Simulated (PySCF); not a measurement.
Electrostatic solvation of a mixed set.

All values: PBE0/pcSseg-1 (PySCF, non-relativistic), each on one gas-phase PBE0-D3(BJ)/def2-SVP geometry that isn't relaxed in the solvent. The solvent is an IEF-PCM continuum (cavity from Bondi-type radii × 1.2). Specific hydrogen bonds and non-electrostatic terms are outside this model. Spin–orbit coupling is left out although an atom past zinc is present.

Problem. Order them by E(solvent) − E(gas) in chloroform (ε = 4.711), most negative first (kcal/mol).
A. `O=S(=O)([O-])C1=CC=CO1`
B. `[O:1]=[CH:2][O:3][c:4]1[cH:5][cH:6][s:7][cH:8]1` with O1–C2–O3–C4 0°, C2–O3–C4–C5 3°
C. `[NH2:1][GeH2:2][S:3][SiH3:4]` with H–N1–Ge2–S3 -77° and 150°, N1–Ge2–S3–Si4 -35°

Solution. A (-48.7), B (-3.8), C (-3.0).

| SMILES | charge | ΔE (kcal/mol) | polarisation term (kcal/mol) | HOMO shift (eV) | dipole gas (D) | dipole solvent (D) | atoms |
| --- | --- | --- | --- | --- | --- | --- | --- |
| O=S(=O)([O-])c1ccco1 | -1 | -48.7 | -50.9 | -3.54 | – | – | 12 |
| O=COc1ccsc1 | 0 | -3.8 | -4.1 | +0.04 | 1.31 | 1.60 | 12 |
| [NH2][GeH2][S][SiH3] | 0 | -3.0 | -3.3 | -0.09 | 2.93 | 3.57 | 11 |

The ion comes first with 48.7 kcal/mol, the neutral species gain 3.8 at most. The polarisation term is half the interaction of the solute with the induced surface charges. No dipole is given for ions, as it depends on the origin.

Cost: 6 timed runs behind this (PBE0/pcSseg-1 NMR shielding; inputs of 11 to 12 atoms) took 17 to 46 s of wall time each (median 27 s), on one thread of Arm Neoverse V2 or Intel Xeon at 2.5 GHz (where recorded). Some hosts were shared with other jobs, which can slow a run.
